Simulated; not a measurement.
Reaction (redistribution): `C[NH][SnH]([F])[O]C` + `C[SiH](S)Cl` → `C[O][SnH]([F])[Cl]` + `CN[SiH](C)S`

Isolated molecules relaxed with PBE0-D4/def2-TZVP; ΔE leaves out vibrations. CBS: MP2 limit from def2 TZ/QZ plus the TZ coupled-cluster correction, frozen cores. DFT in def2-TZVPP. Elements past krypton have def2 core potentials. For Sn outer-core shells are correlated without core-valence functions, which leaves a few kJ/mol of doubt a bond. One conformer a species, not always the lowest.

```tsv
level	ΔE (kcal/mol)
PBE-D4	-10.3
PBE0-D4	-11.0
r2SCAN	-11.2
HF/def2-TZVPP	-13.4
SCS-MP2/def2-TZVPP	-9.8
MP2/def2-QZVPP	-9.6
HF/CBS(def2)	-13.7
CCSD/CBS(def2)	-10.4
```

(1) What does CCSD(T)/CBS give? (Best estimate.)

Largest T1 diagnostic among the species: 0.014.

## Answers

(1) The calculation gave: -10.0 kcal/mol. The listed levels differ from it by -0.3, -1.0, -1.2, -3.4, 0.2, 0.4, -3.7, -0.4 kcal/mol.

In def2-TZVPP, CCSD(T) changes the Hartree–Fock value by +3.5 kcal/mol (the triples alone add +0.4 kcal/mol) and MP2 changes it by +3.9 kcal/mol.

CCSD(T)/CBS has its own doubt, a few kJ/mol and more with outer-core shells, so smaller differences from it don't rank the levels.

Wall times of runs on species here: PBE0-D4/def2-TZVP vibrational analysis (3 runs), 2 to 4.4 min each. They ran on 2 to 4 threads of Arm Neoverse V1 (where recorded). Some shared hosts; development build.
